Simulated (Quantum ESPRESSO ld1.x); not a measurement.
Input file for ld1.x (Quantum ESPRESSO 7.5):

```
 &input
    atom='No',
    iswitch=1,
    rel=1,
    lsd=1,
    dft='SLA-VWN',
    config='[Rn] 5f14 7s1 7s0.7',
    verbosity='high',
    prefix='ld1',
    max_out_wfc=37,
    file_charge='ld1.rho',
 /
```

It prints:

```
     Program LD1 v.7.5 starts

     --------------------------- All-electron run ----------------------------

     scalar relativistic calculation

     atomic number is102.00
     dft =SLA-VWN   lsd =1 sic =0 latt =0  beta=0.20 tr2=1.0E-14
     Exchange-correlation= SLA-VWN
                           (   1   2   0   0   0   0   0)
     mesh =2155 r(mesh) = 100.18587 a.u. xmin = -8.00 dx = 0.00800
     1 Ry =  13.60569312 eV, c = 137.03599908

     n l     nl                  e(Ry)          e(Ha)          e(eV)
     1 0     1S 1( 1.00)  -11051.815865320   -5525.907932660-150367.6151154
     2 0     2S 1( 1.00)   -2153.256055306   -1076.628027653 -29296.5411037
     2 1     2P 1( 3.00)   -1708.885334696    -854.442667348 -23250.5694463
     3 0     3S 1( 1.00)    -560.667741614    -280.333870807  -7628.2732364
     3 1     3P 1( 3.00)    -440.340457396    -220.170228698  -5991.1371330
     4 0     4S 1( 1.00)    -150.871319339     -75.435659669  -2052.7088720
     4 1     4P 1( 3.00)    -111.817090303     -55.908545152  -1521.3490166
     3 2     3D 1( 5.00)    -353.457148597    -176.728574298  -4809.0294959
     5 0     5S 1( 1.00)     -34.995538969     -17.497769485   -476.1385639
     5 1     5P 1( 3.00)     -22.365791833     -11.182895917   -304.3021001
     4 2     4D 1( 5.00)     -78.729465766     -39.364732883  -1071.1689509
     6 0     6S 1( 1.00)      -4.876013667      -2.438006834    -66.3415456
     5 2     5D 1( 5.00)     -10.915413942      -5.457706971   -148.5117724
     4 3     4F 1( 7.00)     -45.672422181     -22.836211090   -621.4049604
     6 1     6P 1( 3.00)      -2.049650554      -1.024825277    -27.8869164
     5 3     5F 1( 7.00)      -0.584742766      -0.292371383     -7.9558306
     7 0     7S 1( 1.00)      -0.446682069      -0.223341034     -6.0774192
     7 0     7S 2( 0.70)      -0.433644599      -0.216822299     -5.9000353
     1 0     1S 2( 1.00)  -11051.815677235   -5525.907838617-150367.6125564
     2 0     2S 2( 1.00)   -2153.255960136   -1076.627980068 -29296.5398089
     2 1     2P 2( 3.00)   -1708.885254706    -854.442627353 -23250.5683579
     3 0     3S 2( 1.00)    -560.667732340    -280.333866170  -7628.2731102
     3 1     3P 2( 3.00)    -440.340455348    -220.170227674  -5991.1371051
     4 0     4S 2( 1.00)    -150.871253158     -75.435626579  -2052.7079715
     4 1     4P 2( 3.00)    -111.817006182     -55.908503091  -1521.3478720
     3 2     3D 2( 5.00)    -353.457132839    -176.728566419  -4809.0292815
     5 0     5S 2( 1.00)     -34.995536023     -17.497768011   -476.1385238
     5 1     5P 2( 3.00)     -22.365785131     -11.182892565   -304.3020089
     4 2     4D 2( 5.00)     -78.729377593     -39.364688797  -1071.1677513
     6 0     6S 2( 1.00)      -4.875316859      -2.437658430    -66.3320651
     5 2     5D 2( 5.00)     -10.915329256      -5.457664628   -148.5106202
     4 3     4F 2( 7.00)     -45.672362404     -22.836181202   -621.4041471
     6 1     6P 2( 3.00)      -2.047091123      -1.023545562    -27.8520936
     5 3     5F 2( 7.00)      -0.583848739      -0.291924369     -7.9436668

     final scf error:  2.7E-15 reached in  44 iterations

     Etot =  -73149.716460 Ry,  -36574.858230 Ha, -995252.594185 eV
     Total magnetization:    0.30 Bohr mag.

     Ekin =   91011.340274 Ry,   45505.670137 Ha, 1238272.366476 eV
     Encl = -189860.323112 Ry,  -94930.161556 Ha,-2583181.292496 eV
     Eh   =   26809.032427 Ry,   13404.516213 Ha,  364755.468126 eV
     Exc  =   -1109.766048 Ry,    -554.883024 Ha,  -15099.136290 eV

     normalization and overlap integrals

     s(1S/1S) =  1.000000  <r> =   0.0116  <r2> =    0.0002  r(max) =   0.0066
     s(1S/2S) = -0.070909
     s(1S/3S) = -0.030641
     s(1S/4S) = -0.015782
     s(1S/5S) = -0.008301
     s(1S/6S) = -0.003680
     s(1S/7S) = -0.001049
     s(2S/2S) =  1.000000  <r> =   0.0486  <r2> =    0.0028  r(max) =   0.0407
     s(2S/3S) = -0.020677
     s(2S/4S) = -0.010109
     s(2S/5S) = -0.005248
     s(2S/6S) = -0.002319
     s(2S/7S) = -0.000661
     s(2P/2P) =  1.000000  <r> =   0.0469  <r2> =    0.0027  r(max) =   0.0361
     s(2P/3P) = -0.014956
     s(2P/4P) = -0.007005
     s(2P/5P) = -0.003495
     s(2P/6P) = -0.001302
     s(3S/3S) =  1.000000  <r> =   0.1259  <r2> =    0.0182  r(max) =   0.1161
     s(3S/4S) = -0.007598
     s(3S/5S) = -0.003775
     s(3S/6S) = -0.001652
     s(3S/7S) = -0.000470
     s(3P/3P) =  1.000000  <r> =   0.1329  <r2> =    0.0205  r(max) =   0.1218
     s(3P/4P) = -0.006060
     s(3P/5P) = -0.002893
     s(3P/6P) = -0.001069
     s(4S/4S) =  1.000000  <r> =   0.2699  <r2> =    0.0822  r(max) =   0.2585
     s(4S/5S) = -0.002831
     s(4S/6S) = -0.001202
     s(4S/7S) = -0.000341
     s(4P/4P) =  1.000000  <r> =   0.2962  <r2> =    0.0995  r(max) =   0.2822
     s(4P/5P) = -0.002230
     s(4P/6P) = -0.000802
     s(3D/3D) =  1.000000  <r> =   0.1216  <r2> =    0.0173  r(max) =   0.1006
     s(3D/4D) = -0.004445
     s(3D/5D) = -0.001900
     s(5S/5S) =  1.000000  <r> =   0.5442  <r2> =    0.3312  r(max) =   0.5226
     s(5S/6S) = -0.000842
     s(5S/7S) = -0.000236
     s(5P/5P) =  1.000000  <r> =   0.6210  <r2> =    0.4330  r(max) =   0.5892
     s(5P/6P) = -0.000553
     s(4D/4D) =  1.000000  <r> =   0.3058  <r2> =    0.1075  r(max) =   0.2845
     s(4D/5D) = -0.001653
     s(6S/6S) =  1.000000  <r> =   1.2029  <r2> =    1.6197  r(max) =   1.0909
     s(6S/7S) = -0.000130
     s(5D/5D) =  1.000000  <r> =   0.7160  <r2> =    0.5825  r(max) =   0.6538
     s(4F/4F) =  1.000000  <r> =   0.2946  <r2> =    0.1006  r(max) =   0.2424
     s(4F/5F) = -0.000887
     s(6P/6P) =  1.000000  <r> =   1.5660  <r2> =    2.7803  r(max) =   1.3540
     s(5F/5F) =  1.000000  <r> =   1.0600  <r2> =    1.4101  r(max) =   0.7859
     s(7S/7S) =  1.000000  <r> =   3.5835  <r2> =   14.5669  r(max) =   3.0133
     s(7S/7S) =  1.000000  <r> =   3.5959  <r2> =   14.6918  r(max) =   3.0133
     s(7S/1S) = -0.001048
     s(7S/2S) = -0.000660
     s(7S/3S) = -0.000470
     s(7S/4S) = -0.000340
     s(7S/5S) = -0.000236
     s(7S/6S) = -0.000130
     s(1S/1S) =  1.000000  <r> =   0.0116  <r2> =    0.0002  r(max) =   0.0066
     s(1S/2S) = -0.070909
     s(1S/3S) = -0.030641
     s(1S/4S) = -0.015782
     s(1S/5S) = -0.008301
     s(1S/6S) = -0.003681
     s(2S/2S) =  1.000000  <r> =   0.0486  <r2> =    0.0028  r(max) =   0.0407
     s(2S/3S) = -0.020677
     s(2S/4S) = -0.010109
     s(2S/5S) = -0.005248
     s(2S/6S) = -0.002319
     s(2P/2P) =  1.000000  <r> =   0.0469  <r2> =    0.0027  r(max) =   0.0361
     s(2P/3P) = -0.014956
     s(2P/4P) = -0.007005
     s(2P/5P) = -0.003495
     s(2P/6P) = -0.001304
     s(3S/3S) =  1.000000  <r> =   0.1259  <r2> =    0.0182  r(max) =   0.1161
     s(3S/4S) = -0.007598
     s(3S/5S) = -0.003775
     s(3S/6S) = -0.001652
     s(3P/3P) =  1.000000  <r> =   0.1329  <r2> =    0.0205  r(max) =   0.1218
     s(3P/4P) = -0.006060
     s(3P/5P) = -0.002893
     s(3P/6P) = -0.001070
     s(4S/4S) =  1.000000  <r> =   0.2699  <r2> =    0.0822  r(max) =   0.2585
     s(4S/5S) = -0.002831
     s(4S/6S) = -0.001202
     s(4P/4P) =  1.000000  <r> =   0.2962  <r2> =    0.0995  r(max) =   0.2822
     s(4P/5P) = -0.002230
     s(4P/6P) = -0.000803
     s(3D/3D) =  1.000000  <r> =   0.1216  <r2> =    0.0173  r(max) =   0.1006
     s(3D/4D) = -0.004445
     s(3D/5D) = -0.001900
     s(5S/5S) =  1.000000  <r> =   0.5442  <r2> =    0.3312  r(max) =   0.5226
     s(5S/6S) = -0.000842
     s(5P/5P) =  1.000000  <r> =   0.6210  <r2> =    0.4330  r(max) =   0.5892
     s(5P/6P) = -0.000553
     s(4D/4D) =  1.000000  <r> =   0.3058  <r2> =    0.1075  r(max) =   0.2845
     s(4D/5D) = -0.001653
     s(6S/6S) =  1.000000  <r> =   1.2027  <r2> =    1.6191  r(max) =   1.0909
     s(5D/5D) =  1.000000  <r> =   0.7160  <r2> =    0.5825  r(max) =   0.6538
     s(4F/4F) =  1.000000  <r> =   0.2946  <r2> =    0.1006  r(max) =   0.2424
     s(4F/5F) = -0.000888
     s(6P/6P) =  1.000000  <r> =   1.5643  <r2> =    2.7733  r(max) =   1.3540
     s(5F/5F) =  1.000000  <r> =   1.0585  <r2> =    1.4044  r(max) =   0.7859

     ------------------------ End of All-electron run ------------------------
```

Run on one thread of a shared host, so times are rough (Intel(R) Xeon(R) Processor @ 2.60GHz): 1.2 s of CPU time, 4 s wall, 44 iterations on 2155 mesh points.
